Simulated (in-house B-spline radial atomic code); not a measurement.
Spin-orbit splittings of orbital energies (j = l + 1/2 less j = l - 1/2) and ratios of mean radii (lower j over upper j) along the 33-electron series, configuration [Ar] 3d10 4s2 4p3. Computed with a radial B-spline atomic code at the basis-set limit: Dirac-Hartree-Fock, average of the configuration, finite nuclei.

| ion | Z | splitting of 3d (eV) | radius ratio of 3d | splitting of 4p (eV) | radius ratio of 4p | splitting of 2p (eV) | radius ratio of 2p |
| --- | --- | --- | --- | --- | --- | --- | --- |
| Rn53+ | 86 | 137.87 | 0.96808 | 218.41 | 0.93367 | 2763.09 | 0.84527 |
| Fr54+ | 87 | ? | ? | ? | ? | ? | ? |
| Ra55+ | 88 | 153.78 | 0.96651 | 247.31 | 0.92994 | 3089.27 | 0.83677 |
| Ac56+ | 89 | 162.24 | 0.9657 | 262.93 | 0.92801 | 3264.68 | 0.83238 |
| Th57+ | 90 | 171.05 | 0.96488 | 279.38 | 0.92604 | 3448.71 | 0.82792 |
| Pa58+ | 91 | ? | ? | ? | ? | ? | ? |
| U59+ | 92 | 189.78 | 0.96322 | 314.94 | 0.92195 | 3844.64 | 0.8187 |
| Np60+ | 93 | 199.7 | 0.96237 | 334.15 | 0.91983 | 4057.55 | 0.81395 |
| Pu61+ | 94 | ? | ? | ? | ? | ? | ? |
| Am62+ | 95 | 220.76 | 0.96064 | 375.61 | 0.91544 | 4515.08 | 0.80416 |
| Cm63+ | 96 | 231.9 | 0.95976 | 398 | 0.91316 | 4761.15 | 0.7991 |
| Bk64+ | 97 | 243.46 | 0.95886 | 421.54 | 0.91083 | 5019.3 | 0.79395 |
| Cf65+ | 98 | 255.47 | 0.95796 | 446.29 | 0.90844 | 5290.2 | 0.78868 |
| Es66+ | 99 | 267.93 | 0.95704 | 472.34 | 0.90599 | 5574.59 | 0.78331 |

Task: Fill in the row of Fr54+.

Result: splitting of 3d (eV): 145.66; radius ratio of 3d: 0.9673; splitting of 4p (eV): 232.48; radius ratio of 4p: 0.93183; splitting of 2p (eV): 2922.22; radius ratio of 2p: 0.84106.

Task: Fill in the row of Pa58+.

Result: splitting of 3d (eV): 180.23; radius ratio of 3d: 0.96406; splitting of 4p (eV): 296.71; radius ratio of 4p: 0.92401; splitting of 2p (eV): 3641.98; radius ratio of 2p: 0.82335.

Task: Fill in the row of Pu61+.

Result: splitting of 3d (eV): 210.03; radius ratio of 3d: 0.96151; splitting of 4p (eV): 354.35; radius ratio of 4p: 0.91766; splitting of 2p (eV): 4280.73; radius ratio of 2p: 0.80911.

Task: With what power of Z does the column «splitting of 2p (eV)» change over this range?

Result: A fit of the logarithm of its size against log Z from Z = 86 to 99 has slope 4.98. An unscreened hydrogenic electron would give 4 at low Z; screening and relativity both raise the apparent power.

Timing: 14 timed runs behind this took 0.39 to 1 s of wall time each (median 0.65 s), on one thread (processor not recorded).
